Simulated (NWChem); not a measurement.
# AlH2SCl2F; SMILES of its parts S.[Al]([Cl])([F])[Cl]

```xyz
7

Al     0.1944    -0.2548     0.3942
F     -0.0017     0.0247     2.0238
Cl     1.9910     0.4372    -0.4653
Cl    -0.7216    -1.9473    -0.4493
S     -1.3839     1.5080    -0.3916
H     -0.6200     2.5637    -0.0255
H     -0.9472     1.5433    -1.6716
```
Atoms are numbered in this order, from 1.

Program: NWChem. Pople sets run with spherical d functions. Coordinates come from a PBE0/def2-SVP optimisation. Vzz is the largest principal value of the second derivative of the potential at the nucleus (NWChem prints the opposite sign); η is the asymmetry. Non-relativistic.

| level | Vzz Al1 (a.u.) | η Al1 | Vzz Cl3 (a.u.) | η Cl3 | Vzz Cl4 (a.u.) | η Cl4 | Vzz S5 (a.u.) | η S5 |
|---|---|---|---|---|---|---|---|---|
| PBE0/6-31G* | 0.486 | 0.44 | 1.372 | 0.14 | 1.390 | 0.16 | -1.910 | 0.71 |
| PBE0/def2-SVP | 0.506 | 0.34 | 1.322 | 0.10 | 1.336 | 0.12 | -1.901 | 0.70 |
| PBE/cc-pVTZ | 0.582 | 0.33 | 1.274 | 0.15 | 1.276 | 0.19 | -1.832 | 0.71 |
| PBE/def2-TZVP | 0.581 | 0.35 | 1.368 | 0.15 | (withheld) | 0.20 | (withheld) | 0.71 |

Task: Complete the blanks.

Result: 
- PBE/def2-TZVP, Vzz Cl4 (a.u.): 1.369
- PBE/def2-TZVP, Vzz S5 (a.u.): -2.053
